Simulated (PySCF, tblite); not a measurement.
Species: C₉H₁₁P.
Geometry (GFN2-xTB, Å), atoms numbered from 1 in this order:
```
atom  x, y, z in Å
C1     2.9842    1.4942   -0.1173
C2     1.8966    0.4569   -0.1496
C3     2.2392   -0.8696   -0.3380
C4     1.3206   -1.9031   -0.3882
C5    -0.0431   -1.7060   -0.2499
C6    -0.6389   -0.4727   -0.0487
C7    -2.1098   -0.4065    0.0858
C8    -2.8665    0.7731   -0.4667
C9    -2.7394    0.6048    1.0077
P10    0.2625    1.0258    0.0551
H11    2.5687    2.4878    0.0419
H12    3.5366    1.4965   -1.0570
H13    3.6907    1.2810    0.6848
H14    3.2895   -1.1095   -0.4540
H15    1.6817   -2.9104   -0.5420
H16   -0.6892   -2.5748   -0.3022
H17   -2.6011   -1.3710    0.0171
H18   -3.8247    0.5924   -0.9301
H19   -2.2852    1.5510   -0.9412
H20   -3.6089    0.3073    1.5743
H21   -2.0724    1.2697    1.5384
```

Theory: PBE0/pcSseg-1 in PySCF (dipole) on a GFN2-xTB geometry, gas phase.

Masses are those of the commonest isotopes; rigid-rotor values at the optimised geometry. The values belong to one conformer with, in the numbering `[CH3:1][c:2]1[cH:3][cH:4][cH:5][c:6]([CH:7]2[CH2:8][CH2:9]2)[p:10]1`, C5–C6–C7–C8 -145°.

Give the principal moments of inertia and the rotational constants in GHz.

Ia = 221.57, Ib = 596.99, Ic = 776.04 u·Å²; 505379 MHz·u·Å²/I gives 2281, 846.5 and 651.2 MHz, that is A = 2.2809, B = 0.8465, C = 0.6512 GHz.

What kind of rotor is it?

An asymmetric top: κ = (2 × 846.5 − 2281 − 651.2)/(2281 − 651.2) = -0.76.

Is it planar, by Δ = Ic − Ia − Ib?

Not planar: Δ = Ic − Ia − Ib = -42.52 u·Å². For a rigid frame Δ = −2 Σ m c², so Σ m c² = 21.26 u·Å² lies off the ab plane: 7.95 from hydrogen and 13.31 from heavier atoms. The atom farthest from that plane is 1.27 Å away.

Give the other two planar moments, Paa and Pbb, and the rms extents of the mass along the axes.

Paa = Σ m a² = (Ib + Ic − Ia)/2 = 575.73 and Pbb = Σ m b² = (Ia + Ic − Ib)/2 = 200.31 u·Å². With the mass M = 150.06 u, the rms extents √(P/M) along a, b and c are 1.96, 1.16, 0.38 Å.

Which types of transition are allowed, and where do some lines up to J = 3 fall?

The dipole components are |μa| = 0.25 D, |μb| = 1.15 D, |μc| = 0.00 D; the mirror of this Cs structure is the ab plane, so μc vanishes by symmetry and there are no c-type lines. Intensities carry the squares of the components, which stand as 0.05 : 1.00 (a : b). Some lines, for components of 0.1 D or more:

```
type  branch         J(Ka,Kc)    MHz  lower level (cm⁻¹)
   a       Q  2(1,1) ← 2(1,2)    586               0.191
   a       Q  3(1,2) ← 3(1,3)   1171               0.331
   b       R  2(0,2) ← 1(1,1)   1543               0.098
   b       Q  2(1,1) ← 2(0,2)   1844               0.149
   b       Q  3(1,2) ← 3(0,3)   2198               0.297
   b       R  1(1,1) ← 0(0,0)   2932               0.000
   a       R  2(0,2) ← 1(0,1)   2977               0.050
   b       R  3(0,3) ← 2(1,2)   3162               0.191
   a       R  2(1,1) ← 1(1,0)   3191               0.104
   a       R  3(1,3) ← 2(1,2)   4189               0.191
   b       Q  2(2,0) ← 2(1,1)   4322               0.211
   a       R  3(0,3) ← 2(0,2)   4420               0.149
   a       R  3(2,2) ← 2(2,1)   4493               0.354
   a       R  3(2,1) ← 2(2,0)   4567               0.355
   a       R  3(1,2) ← 2(1,1)   4774               0.211
   b       Q  2(2,1) ← 2(1,2)   4889               0.191
   b       Q  3(2,2) ← 3(1,3)   5193               0.331
   b       R  3(1,3) ← 2(0,2)   5447               0.149
   b       R  2(2,1) ← 1(1,0)   7494               0.104
   b       Q  3(3,0) ← 3(2,1)   7580               0.507
   b       Q  3(3,1) ← 3(2,2)   7671               0.504
   b       R  3(2,2) ← 2(1,1)   8796               0.211
   b       R  3(3,1) ← 2(2,0)  12146               0.355
```

Its GFN2-xTB frequencies are all real (lowest 53 cm⁻¹). Constants of a rigid frame at the computed geometry: no zero-point averaging, no centrifugal distortion. A rigid rotor knows nothing of internal rotation, which can split or shift real lines.

Run time: one of the runs behind this, the PBE0/pcSseg-1 NMR shielding run (21 atoms in its input), took 2 min of wall time on one thread (processor not recorded).
